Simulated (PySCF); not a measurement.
## How a change of structure moves an absorption spectrum

Method: TDDFT CAM-B3LYP/def2-SVPD, vertical, gas phase, core orbitals frozen in the response in PySCF. Geometries: GFN2-xTB; one conformer of each isolated species. Triplets are in the Tamm–Dancoff approximation.

Parent: `C[SiH2]S[Si@H](F)[SiH3]`, with lowest singlet excitation energy 5.56 eV, HOMO–LUMO gap 8.78 eV, mean static polarisability 114.8 au, LUMO energy 0.23 eV, S1–T1 gap 0.37 eV, lowest triplet energy 5.19 eV. Its spectrum: 223 nm (f 0.013); 209 nm (f 0.043); 191 nm (f 0.017); 184 nm (f 0.010); 178 nm (f 0.041).

Problem. Give the shifts from the parent for: CH2 inserted into a S-Si bond (`C[SiH2]SC[Si@@H](F)[SiH3]`); CH2 inserted into a Si-S bond (`C[SiH2]CS[Si@@H](F)[SiH3]`); Si replaced by C (`C[SiH2]S[Si@@H](C)F`); CH2 inserted into a Si-F bond (`C[SiH2]S[Si@@H]([SiH3])CF`); terminal C group replaced by H (`F[Si@@H]([SiH3])S[SiH3]`); S replaced by O (`C[SiH2]O[Si@H](F)[SiH3]`); S inserted into a C-Si bond (`CS[SiH2]S[Si@@H](F)[SiH3]`); Si replaced by C (`CCS[Si@H](F)[SiH3]`).

Solution. 

| change | SMILES | Δ S1 (eV) | Δ gap (eV) | Δ α (au) | Δ LUMO (eV) | Δ S1−T1 (eV) | Δ T1 (eV) |
| --- | --- | --- | --- | --- | --- | --- | --- |
| CH2 inserted into a S-Si bond | C[SiH2]SC[Si@@H](F)[SiH3] | -0.12 | -0.21 | +12.9 | +0.08 | -0.12 | -0.01 |
| CH2 inserted into a Si-S bond | C[SiH2]CS[Si@@H](F)[SiH3] | -0.15 | -0.10 | +15.0 | +0.04 | +0.07 | -0.22 |
| Si replaced by C | C[SiH2]S[Si@@H](C)F | +0.77 | +0.85 | -16.9 | +0.74 | -0.04 | +0.81 |
| CH2 inserted into a Si-F bond | C[SiH2]S[Si@@H]([SiH3])CF | +0.14 | +0.15 | +15.7 | +0.26 | +0.06 | +0.08 |
| terminal C group replaced by H | F[Si@@H]([SiH3])S[SiH3] | +0.12 | +0.02 | -10.5 | -0.19 | +0.01 | +0.11 |
| S replaced by O | C[SiH2]O[Si@H](F)[SiH3] | +1.15 | +1.29 | -22.2 | +0.28 | +0.44 | +0.71 |
| S inserted into a C-Si bond | CS[SiH2]S[Si@@H](F)[SiH3] | -0.13 | -0.44 | +22.8 | -0.07 | -0.07 | -0.06 |
| Si replaced by C | CCS[Si@H](F)[SiH3] | -0.67 | -0.44 | -15.2 | -0.16 | -0.08 | -0.58 |

S1 falls most with Si replaced by C (-0.67 eV), and it rises most with S replaced by O (+1.15 eV). S1 is simply the lowest singlet of each species and needn't be the same kind of state throughout. Over these 8 changes the shifts of S1 and of the HOMO–LUMO gap correlate with r = 0.96.

Lowest levels of each derivative:
- `C[SiH2]SC[Si@@H](F)[SiH3]`: 5.44 eV (f 0.005); 5.86 eV (f 0.004); 6.28 eV (f 0.008)
- `C[SiH2]CS[Si@@H](F)[SiH3]`: 5.41 eV (f 0.007); 5.93 eV (f 0.015); 6.28 eV (f 0.012)
- `C[SiH2]S[Si@@H](C)F`: 6.33 eV (f 0.011); 6.58 eV (f 0.008); 6.86 eV (f 0.027)
- `C[SiH2]S[Si@@H]([SiH3])CF`: 5.70 eV (f 0.025); 6.02 eV (f 0.002); 6.22 eV (f 0.002)
- `F[Si@@H]([SiH3])S[SiH3]`: 5.68 eV (f 0.012); 6.02 eV (f 0.017); 6.55 eV (f 0.003)
- `C[SiH2]O[Si@H](F)[SiH3]`: 6.71 eV (f 0.031); 6.99 eV (f 0.036); 7.86 eV (f 0.027)
- `CS[SiH2]S[Si@@H](F)[SiH3]`: 5.44 eV (f 0.002); 5.90 eV (f 0.013); 5.99 eV (f 0.007)
- `CCS[Si@H](F)[SiH3]`: 4.90 eV (f 0.005); 5.80 eV (f 0.006); 6.45 eV (f 0.053)

Cost: 9 timed runs behind this (TDDFT CAM-B3LYP/def2-SVPD; inputs of 12 to 18 atoms) took 40 s to 2.4 min of wall time each (median 86 s), on one thread of Arm Neoverse N1 or Intel Xeon at 2.7 GHz. The hosts were shared with other jobs.
